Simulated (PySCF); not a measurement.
One molecule, one basis, several functionals.

Compound: CH8SeSi3.
SMILES: `[SiH3][Si@H]1C[SiH2][Se]1`

PySCF, pcSseg-1 basis, density fitting, gas phase, PBE0-D3(BJ)/def2-SVP geometry. One functional is left out:

| functional | exact exchange (%) | HOMO energy (eV) | LUMO energy (eV) | dipole moment (D) |
| --- | --- | --- | --- | --- |
| B97-D | 0 | -5.66 | -1.48 | 2.001 |
| BLYP | 0 | -5.50 | -1.43 | 1.872 |
| BP86 | 0 | -5.81 | -1.72 | 1.992 |
| LDA | 0 | -5.79 | -1.86 | 2.010 |
| OPBE | 0 | -5.76 | -1.51 | 2.033 |
| PBE | 0 | -5.71 | -1.64 | 1.946 |
| B97-2 | 21 | -6.56 | -0.83 | 2.104 |
| PBE0 | 25 | -6.79 | -0.85 | 2.115 |
| mPW1PW91 | 25 | -6.82 | -0.84 | 2.130 |
| BHandHLYP | 50 | -7.69 | 0.10 | 2.170 |

Q: Predict the row of B3LYP (20 % exact exchange) by straight lines through the other rows, and check it.

A: 
```csv
property,line,computed,computed − line,"B97-2 (21 %), for comparison"
HOMO energy (eV),-6.53,-6.53,0.00,-6.56
LUMO energy (eV),-0.94,-0.97,-0.03,-0.83
dipole moment (D),2.073,2.012,-0.061,2.104
```

Q: Which of these properties follows the share of exact exchange most closely, and which least?

A: Most closely the HOMO energy, least the dipole moment; the correlations over the tabulated rows are HOMO energy -0.991, LUMO energy 0.976, dipole moment 0.851. The HOMO energy moves by -0.408 eV for every 10 %. Functionals with the same share still differ in their other parts: at 0 % BLYP and BP86 differ by 0.31 eV in it.

Cost: 11 timed runs behind this (inputs of 13 atoms) needed 19 to 24 s of wall time each (median 20 s), on one thread of Arm Neoverse V2. Among them: BHandHLYP/pcSseg-1 NMR shielding, 19 s; PBE0/pcSseg-1 NMR shielding, 19 s; B97-2/pcSseg-1 NMR shielding, 19 s; OPBE/pcSseg-1 NMR shielding, 22 s; B97-D/pcSseg-1 NMR shielding, 24 s; PBE/pcSseg-1 NMR shielding, 24 s. Each time covers all that its run computed. The hosts were shared with other jobs.
